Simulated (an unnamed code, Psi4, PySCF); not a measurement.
C₉H₁₂, charge -1, doublet (typed; the unrestricted solution is spin-contaminated), geometry from GFN2-xTB (a state made from the parent by changing its charge; the spin is typed, not shown lowest) (in this run its highest filled SCF level lies above zero, so its values depend strongly on the basis, on diffuse functions most of all). Base run: MP2/STO-3G in PySCF.

Here is a job for PySCF.
```python
from pyscf import gto, scf, mp

mol = gto.M(
    atom='''
C    -2.454277   -1.567544   -0.151947
C    -1.207743   -0.739421   -0.073415
C    -1.230901    0.640899   -0.093739
C    -0.087802    1.416591   -0.021661
C    -0.126803    2.914060   -0.044449
C     1.196532    0.734819    0.080567
C     1.241069   -0.644982    0.101850
C     2.578465   -1.346315    0.182691
C     0.085517   -1.403391    0.029912
H    -2.578366   -2.206851    0.734517
H    -3.339470   -0.932590   -0.230941
H    -2.445098   -2.240092   -1.022135
H    -2.197268    1.144845   -0.170132
H     0.314141    3.350640    0.864126
H    -1.154636    3.275363   -0.121744
H     0.438103    3.327396   -0.893369
H     2.103894    1.326855    0.138755
H     3.337344   -0.694724    0.618846
H     2.510422   -2.252000    0.788543
H     2.922557   -1.639950   -0.813976
H     0.124040   -2.487182    0.048662
''',
    basis='sto-3g',
    charge=-1,
    spin=1,
    verbose=3,
)

mf = scf.UHF(mol)
mf.kernel()

pt = mp.MP2(mf)
pt.kernel()
print('E(MP2) = %.10f' % pt.e_tot)
```

The same geometry, method and basis name were run in the unnamed code and Psi4 and PySCF, at each program's defaults and at the settings that a row names. The base is PySCF at its defaults. Differences at the defaults can come from grids, fitting, cores and function types together.

```tsv
code and settings	ΔE vs base (mEh)	basis functions	E (Eh)	SCF cycles
PySCF, defaults (exact integrals, spherical functions, all electrons correlated)	0.000	57	-343.89873	19
Psi4, defaults (density fitting with its default set, spherical functions, all electrons correlated)	-0.954	57	-343.89968	21
unnamed code, defaults (factorised integrals, spherical functions, frozen core)	4.328	57	-343.89440	-
PySCF, frozen core	4.263	57	-343.89446	19
Psi4, exact integrals, spherical functions, frozen core	4.263	57	-343.89446	21
unnamed code, high accuracy, frozen core	4.263	57	-343.89446	-
```

Open shells are given as the SCF converged; they aren't shown to be the lowest states, and a large step between rows can be another state.
